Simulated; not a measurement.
Consider the formal exchange of groups at a Te–Ga bond: `[CH3][Ga]([CH3])[TeH]` + `[CH3][AlH][CH3]` → `[CH3][AlH][CH2][TeH]` + `[CH3][GaH][CH3]`.

Gas-phase electronic energies from the program, PBE0-D4/def2-TZVP geometries. CCSD(T)/CBS adds triple-zeta CCSD(T) − MP2 to the extrapolated MP2 energy (def2 sets, frozen cores). Functionals use def2-TZVPP. B3LYP here is the variant with VWN-RPA as its local correlation; programs differ in this. def2 core potentials past Kr. For Ga, Te outer-core shells are correlated without core-valence functions, which leaves a few kJ/mol of doubt a bond. Scalar relativity is left out up to krypton. One conformer a species, not always the lowest. Close contacts that the SMILES don't draw, and that count in the energies: Te···Al 2.86 Å in `[CH3][AlH][CH2][TeH]`.

`[CH3][Ga]([CH3])[TeH]`:

```xyz
11

C    -0.493   -0.064    1.923
Ga    0.196   -0.238    0.089
C    -0.342    0.876   -1.439
Te    1.891   -2.085   -0.297
H    -0.091   -0.825    2.592
H    -1.584   -0.141    1.921
H    -0.236    0.921    2.322
H    -1.280    0.492   -1.851
H     0.407    0.862   -2.231
H    -0.514    1.908   -1.126
H     2.046   -1.705   -1.903
```

`[CH3][AlH][CH3]`:

```xyz
10

C    -0.021   -0.357   -1.690
Al    0.613   -0.355    0.159
C    -0.376    0.568    1.569
H    -1.053   -0.720   -1.752
H     0.591   -0.966   -2.358
H    -0.035    0.664   -2.090
H     1.968   -1.103    0.543
H    -1.316    1.006    1.225
H    -0.603   -0.111    2.398
H     0.230    1.374    1.997
```

`[CH3][AlH][CH2][TeH]`:

Z-matrix (Å, degrees):
```
C
Al 1 1.955
H 1 1.093 2 111.8
H 1 1.093 2 112.4 3 121.5
H 1 1.096 2 110.4 3 -118.7
C 2 1.957 1 120.3 3 -137.0
Te 2 2.864 1 110.6 3 -82.3
H 2 1.589 1 123.9 3 48.2
H 6 1.091 2 118.4 1 -163.6
H 6 1.088 2 124.9 1 -16.0
H 7 1.658 2 88.1 1 -15.5
```

`[CH3][GaH][CH3]`:

Cartesian coordinates in Å:
```
C -0.359 -1.685 -0.072
Ga -0.614 0.249 -0.353
C 0.740 1.530 0.291
H 0.281 -2.080 -0.869
H -1.298 -2.238 -0.100
H 0.148 -1.888 0.875
H -1.904 0.775 -1.095
H 0.549 1.748 1.347
H 0.709 2.476 -0.250
H 1.748 1.113 0.227
```

CCSD(T)/CBS gives +32.6 kcal/mol.

(1) Another level gave +33.4 kcal/mol. Which?
A. HF/def2-TZVPP
B. B3LYP/def2-TZVPP
C. r2SCAN-D4/def2-TZVPP
D. PBE-D4/def2-TZVPP

Largest T1 diagnostic among the species: 0.011.

Answers

(1) C. r2SCAN-D4 33.4, PBE-D4 32.3, B3LYP 35.2, HF/def2-TZVPP 38.2 kcal/mol.

From PBE to PBE0 (25 % exact exchange), in def2-TZVPP and without D4, ΔE moves by +1.2 kcal/mol. In def2-TZVPP, CCSD(T) changes the Hartree–Fock value by −5.3 kcal/mol (the triples alone add −1.0 kcal/mol) and MP2 changes it by −4.4 kcal/mol. The D4 term adds −1.0 kcal/mol with B3LYP and −0.4 kcal/mol with PBE0; it sums over pairs of atoms, weighted by their polarisabilities, and B3LYP, whose exchange is more repulsive, gets the larger term.

CCSD(T)/CBS has its own doubt, a few kJ/mol and more with outer-core shells, so smaller differences from it don't rank the levels.

Wall times of runs on species here (10 to 11 atoms): PBE-D4/def2-TZVPP single point (4 runs), 2 to 3 s each; PBE0-D4/def2-TZVPP single point (4 runs), 1.9 to 4.3 s each; r2SCAN-D4/def2-TZVPP single point (4 runs), 2.9 to 6 s each; PBE0-D4/def2-TZVP relaxation (4 runs), 12 to 46 s each; PBE0-D4/def2-TZVP vibrational analysis (3 runs), 84 s to 2.9 min each; CCSD(T)/def2-TZVPP single point (4 runs), 32 s to 5.8 min each. They ran on 2 to 4 threads of Arm Neoverse V1 (where recorded). Some hosts were shared with other jobs. The program was a development build.
